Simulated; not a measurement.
PBE against PBE0 for W(O)2Cl2. Each level is taken at its own relaxed geometries (where no basis is named, def2-TZVP with def2 ECPs; DFT functionals carry a dispersion term only where D3 is named).

The structure compared is the lowest at PBE0 among those that both levels reach and that pass the checks made (modes over 15 cm⁻¹, clear bonding, no singlet with degenerate open orbitals and, where defined, T1 under 0.022 for singlets or 0.03 for open shells and <S²> within 0.1 of the pure value). Its geometry at PBE0:

```xyz
5

W      0.0847    -0.0160     0.0276
O      1.3611    -0.6028    -0.9162
O      0.6988     0.2133     1.5878
Cl    -0.5918     1.9698    -0.7983
Cl    -1.5526    -1.5643     0.0990
```
Charge 0, spin multiplicity 1.

| quantity | PBE | r2SCAN | B3LYP (VWN5) | PBE0 |
|---|---|---|---|---|
| mean Cl–W bond of the singlet (Å) | … | 2.258 | 2.273 | 2.255 |
| mean O–W bond of the singlet (Å) | … | 1.704 | 1.705 | 1.692 |
| highest mode of the singlet (cm⁻¹) | … | 1040 | 1040 | 1069 |
| harmonic zero-point energy of the singlet (kcal/mol) | … | 5.67 | 5.64 | 5.77 |

Question: Estimate the withheld PBE values from the levels shown.

Answer: 
- mean Cl–W bond of the singlet (Å), PBE: 2.267
- mean O–W bond of the singlet (Å), PBE: 1.716
- highest mode of the singlet (cm⁻¹), PBE: 1002
- harmonic zero-point energy of the singlet (kcal/mol), PBE: 5.49

PBE − PBE0: mean Cl–W bond of the singlet (Å) +0.013; mean O–W bond of the singlet (Å) +0.023; highest mode of the singlet (cm⁻¹) -66; harmonic zero-point energy of the singlet (kcal/mol) -0.28.

Singlets are unrestricted at PBE, r2SCAN, B3LYP (VWN5), PBE0. Only some starts were tried; other isomers or loose complexes may lie lower. Multiplicity 3 is left out (borderline bonding at PBE). Multiplicity 5 is left out (unconverged or unlike at the two levels, or too high above the lowest end found). Modes are matched by rank, not by symmetry. 

PBE0 is itself an approximate functional, so these are differences between two approximations. Differences are taken before rounding.
Like structures have the same bonds, angles within 12° and torsions within 30°; open shells and d-metal species must also agree within 0.045 Å and 12 % in the top mode, and such a diatomic may not be both longer by over 0.015 Å and stiffer by over 3 % at one level, to screen out the grossest mismatches of electronic state.
Spin–orbit coupling is left out, which matters for heavy atoms.
Bonds are judged by distance (1.2 times the sum of covalent radii, 1.32 for bridging hydrogen, 1.5 where pieces are held stiffly; atoms across a flat four-ring of two O, N, S or halogen bridges, and doubly bridged s-block atoms, are not joined).
